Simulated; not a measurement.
All-electron atom: No48+ in [Kr] 4d10 4f8. All-electron calculation, scalar-relativistic Kohn-Sham, LDA (Slater exchange, VWN5 correlation), spin-polarised, spherical densities, finite nucleus; open shells are filled with parallel spins first (spin-orbit coupling, left out, can overturn this in heavy ions); Fermi nuclear charge, rms radius 5.9 fm (estimated from 0.836 A^(1/3) + 0.57 fm). Program: a radial shooting solver on a logarithmic mesh with Libxc functionals.

Unscreened Slater integrals over Kohn-Sham orbitals (eV). They are taken over the spin-up orbitals. Empty in this configuration: 5s.

| integral | value |
|---|---|
| F0(4f,4f) | 92.223 |
| F2(4f,4f) | 49.318 |
| F4(4f,4f) | 32.307 |
| F6(4f,4f) | 23.679 |
| F0(4f,4d) | 87.636 |
| F2(4f,4d) | 43.602 |
| F4(4f,4d) | 28.291 |
| G1(4f,4d) | 44.394 |
| G3(4f,4d) | 30.736 |
| G5(4f,4d) | 22.615 |
| F0(4f,4p) | 88.139 |
| F2(4f,4p) | 44.469 |
| G2(4f,4p) | 35.252 |
| G4(4f,4p) | 25.889 |
| F0(4f,5s) | 61.642 |
| G3(4f,5s) | 6.7995 |
| F0(4d,4d) | 85.164 |
| F2(4d,4d) | 43.340 |
| F4(4d,4d) | 29.465 |
| F0(4d,4p) | 85.515 |
| F2(4d,4p) | 43.734 |
| G1(4d,4p) | 54.678 |
| G3(4d,4p) | 34.901 |
| F0(4d,5s) | 60.768 |
| G2(4d,5s) | 7.6141 |
| F0(4p,4p) | 86.103 |
| F2(4p,4p) | 44.718 |
| F0(4p,5s) | 60.928 |
| G1(4p,5s) | 6.5198 |
| F0(5s,5s) | 51.548 |

Derived for the open shells (J is the average intra-shell exchange parameter used in DFT+U). 4f: F4/F2 = 0.655, F6/F2 = 0.480, J = (286 F2 + 195 F4 + 250 F6)/6435 = 4.091 eV.

Cost: the calculation behind this took 0.25 s of wall time on one thread (processor not recorded).
